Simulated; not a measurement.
Results of a calculation; reference values are marked as such.
The bohrium ion Bh12+, 95 electrons, occupied as [Hg] 5f12 6p3 (not the ground configuration). Level of theory: scalar-relativistic Kohn-Sham, LDA (Slater exchange, Perdew-Wang correlation), spin-polarised, spherical densities, finite nucleus; open shells are filled with parallel spins first (spin-orbit coupling, left out, can overturn this in heavy ions); Fermi nuclear charge, rms radius 5.97 fm (estimated from 0.836 A^(1/3) + 0.57 fm) (a radial shooting solver on a logarithmic mesh with Libxc functionals).

Unscreened Slater integrals over Kohn-Sham orbitals (hartree). They are taken over the spin-up orbitals.

integral,value
"F0(6p,6p)",0.76767
"F2(6p,6p)",0.42575
"F0(6p,5f)",0.88242
"F2(6p,5f)",0.37659
"G2(6p,5f)",0.18490
"G4(6p,5f)",0.14982
"F0(6p,6s)",0.82305
"G1(6p,6s)",0.50672
"F0(6p,5d)",0.91683
"F2(6p,5d)",0.33361
"G1(6p,5d)",0.094653
"G3(6p,5d)",0.094244
"F0(5f,5f)",1.1655
"F2(5f,5f)",0.59910
"F4(5f,5f)",0.40077
"F6(5f,5f)",0.29825
"F0(5f,6s)",0.99285
"G3(5f,6s)",0.26752
"F0(5f,5d)",1.2650
"F2(5f,5d)",0.64298
"F4(5f,5d)",0.42991
"G1(5f,5d)",0.79570
"G3(5f,5d)",0.50077
"G5(5f,5d)",0.36120
"F0(6s,6s)",0.90200
"F0(6s,5d)",1.0440
"G2(6s,5d)",0.19118
"F0(5d,5d)",1.3987
"F2(5d,5d)",0.73902
"F4(5d,5d)",0.50660

Derived for the open shells (J is the average intra-shell exchange parameter used in DFT+U). 5f: F4/F2 = 0.669, F6/F2 = 0.498, J = (286 F2 + 195 F4 + 250 F6)/6435 = 0.05036 hartree. 6p: J = F2/5 = 0.08515 hartree.

Cost: the calculation behind this needed 0.42 s (wall time) on one thread (processor not recorded).
